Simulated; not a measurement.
All-electron atom: Eu2+ in [Xe] 4f6 5d1 (not the ground configuration).

Method: Dirac Kohn-Sham, PBEsol, spin-unpolarised, spherical densities, finite nucleus; open shells fill j = l - 1/2 first; Fermi nuclear charge, rms radius 5.1115 fm; computed with a radial shooting solver on a logarithmic mesh with Libxc functionals.

Energy parts (hartree):
| part | energy |
|---|---|
| total | -10846.9141 |
| kinetic | 11791.9952 |
| electron-nucleus | -26577.4241 |
| Hartree | 4177.2686 |
| exchange-correlation | -238.7538 |

Orbitals (lengths in bohr, moments of r in powers of bohr; <r^-3> diverges for s and p1/2):
1s1/2: occ. 2; eigenvalue (hartree) -1775.442
2s1/2: occ. 2; eigenvalue (hartree) -292.0380
2p1/2: occ. 2; eigenvalue (hartree) -277.1434
2p3/2: occ. 4; eigenvalue (hartree) -253.3460; <r^-3> 9381
3s1/2: occ. 2; eigenvalue (hartree) -64.85154
3p1/2: occ. 2; eigenvalue (hartree) -58.41074
3p3/2: occ. 4; eigenvalue (hartree) -53.56166; <r^-3> 1973
3d3/2: occ. 4; eigenvalue (hartree) -42.39612; <r^-3> 330.4
3d5/2: occ. 6; eigenvalue (hartree) -41.34085; <r^-3> 294.9
4s1/2: occ. 2; eigenvalue (hartree) -13.46407
4p1/2: occ. 2; eigenvalue (hartree) -10.97438
4p3/2: occ. 4; eigenvalue (hartree) -9.89804; <r^-3> 438.8
4d3/2: occ. 4; eigenvalue (hartree) -5.79366; <r^-3> 62.19
4d5/2: occ. 6; eigenvalue (hartree) -5.59978; <r^-3> 54.78
5s1/2: occ. 2; eigenvalue (hartree) -2.26532
5p1/2: occ. 2; eigenvalue (hartree) -1.57899
5p3/2: occ. 4; eigenvalue (hartree) -1.42843; <r^-3> 60.62
4f5/2: occ. 6; eigenvalue (hartree) -0.81171; <r^-3> 7.530
4f7/2: occ. 0; eigenvalue (hartree) -0.78704; <r^-3> 7.269
5d3/2: occ. 1; eigenvalue (hartree) -0.56099; <r^-3> 4.195
5d5/2: occ. 0; eigenvalue (hartree) -0.54822; <r^-3> 3.644

The highest occupied level is 5d3/2 at -15.265 eV. The configuration is held as typed, so some empty levels lie below it. Summed over all electrons, <r^2> = 43.04 bohr^2, which gives a Langevin (diamagnetic) susceptibility term of -34.1 x 10^-6 cm^3/mol.

Run time: the calculation behind this took 0.16 s (wall time) on one thread (processor not recorded).
